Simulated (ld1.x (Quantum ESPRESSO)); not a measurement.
## antimony ultrasoft: all-electron and pseudo phase curves

Sb, ultrasoft, made with ld1.x (Quantum ESPRESSO) 7.5 (PBE, scalar-relativistic). Core [Kr] 4d10, reference 5s2 5p3. Waves: 5s (bound): rcut 1.80, rcutus 2.10 bohr; 5s channel at -0.25 Ry: rcut 1.80, rcutus 2.10 bohr; 5p (bound): rcut 1.45, rcutus 1.80 bohr; 5p channel at 0.3 Ry: rcut 1.45, rcutus 1.80 bohr. Local part: all-electron potential smoothed inside 1.70 bohr (lloc = -1). Core correction: Bessel-smoothed model core inside 1.00 bohr. Augmentation charge: PSQ, inside the norm-conserving radii.

The phase is arctan(r·u′/u) with u = r·R(r), unwrapped; energies in Ry, scanned from -3 to 5 Ry. A pole is an energy at which the radial function vanishes at the test radius. The pseudo phase is shifted by a multiple of π to meet the all-electron one at the reference energy, and phase errors are pseudo minus all-electron; the curves can meet again beyond the range given. Levels narrower than the energy grid can be missing from the lists of poles.

```
channel  radius (bohr)  reference energy (Ry)  poles, all-electron  poles, pseudo  unbroken range about the reference energy with phases within 0.05 rad  phase error 1 Ry above the reference energy (rad)
      s           2.31                  -0.94                 1.20           1.20                                                        the whole range                                             -0.000
      p           2.31                  -0.35                 2.75           2.76                                                        the whole range                                             -0.000
```

Note: ghost states, extra bound levels that the all-electron valence spectrum of the same l lacks: p at -53.2 eV, s at -11.3 eV, d at -3.6 eV. A true bound ghost makes a file unfit for plane-wave use.

Phases in the s channel:

```json
{"E (Ry)": "-3.00", "all-electron": "1.185", "pseudo": "1.184"}
{"E (Ry)": "-2.52", "all-electron": "1.092", "pseudo": "1.092"}
{"E (Ry)": "-2.04", "all-electron": "0.914", "pseudo": "0.914"}
{"E (Ry)": "-1.56", "all-electron": "0.479", "pseudo": "0.479"}
{"E (Ry)": "-1.08", "all-electron": "-0.459", "pseudo": "-0.460"}
{"E (Ry)": "-0.60", "all-electron": "-1.092", "pseudo": "-1.092"}
{"E (Ry)": "-0.12", "all-electron": "-1.339", "pseudo": "-1.339"}
{"E (Ry)": "0.36", "all-electron": "-1.459", "pseudo": "-1.459"}
{"E (Ry)": "0.84", "all-electron": "-1.531", "pseudo": "-1.531"}
{"E (Ry)": "1.32", "all-electron": "-1.583", "pseudo": "-1.583"}
{"E (Ry)": "1.80", "all-electron": "-1.624", "pseudo": "-1.624"}
{"E (Ry)": "2.28", "all-electron": "-1.660", "pseudo": "-1.660"}
{"E (Ry)": "2.76", "all-electron": "-1.696", "pseudo": "-1.696"}
{"E (Ry)": "3.24", "all-electron": "-1.734", "pseudo": "-1.735"}
{"E (Ry)": "3.72", "all-electron": "-1.780", "pseudo": "-1.780"}
{"E (Ry)": "4.20", "all-electron": "-1.838", "pseudo": "-1.839"}
{"E (Ry)": "4.68", "all-electron": "-1.922", "pseudo": "-1.926"}
```

Run time: the run behind this needed 0.97 s of wall time on one thread (processor not recorded).
